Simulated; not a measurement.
Initial-state core-level shifts of neutral uranium when its valence configuration changes from [Rn] 5f3 6d1 7s2. All-electron calculation, non-relativistic Kohn-Sham, PBE, spin-unpolarised, spherical densities, point nucleus; relativity is left out, which matters for an element this heavy. Program: a radial shooting solver on a logarithmic mesh with Libxc functionals. Shifts are changes of the shell-averaged eigenvalues in eV (positive: less bound); the change of the density at the nucleus, which sets a Mossbauer isomer shift, is in e/bohr^3, on a base of 5.621e+05.

valence,2s,2p,5s,6s,density at nucleus
5f2 6d2 7s2,-5.653,-5.576,-5.463,-2.492,+11.31
5f3.5 6d1 7s1.5,+3.626,+3.593,+3.563,+2.197,-10.67
5f3 6d1 7s1 7p1,-0.945,-0.945,-0.946,-0.941,-7.68
5f3 6d2 7s1,+1.897,+1.897,+1.876,+1.832,-10.48
5f4 6d1 7s1,+6.944,+6.880,+6.854,+4.276,-19.70
5f4 7s2,+5.301,+5.237,+5.219,+2.615,-10.72
5f3 6d3,+3.448,+3.447,+3.421,+3.374,-18.37
5f3 7s2 7p1,-3.055,-3.054,-3.010,-2.891,+5.01
5f3.5 7s1.5 7p1,+0.753,+0.720,+0.716,-0.606,-6.97

Run times: 10 timed runs behind this needed 0.19 to 0.22 s of wall time each (median 0.21 s), on one thread (processor not recorded).
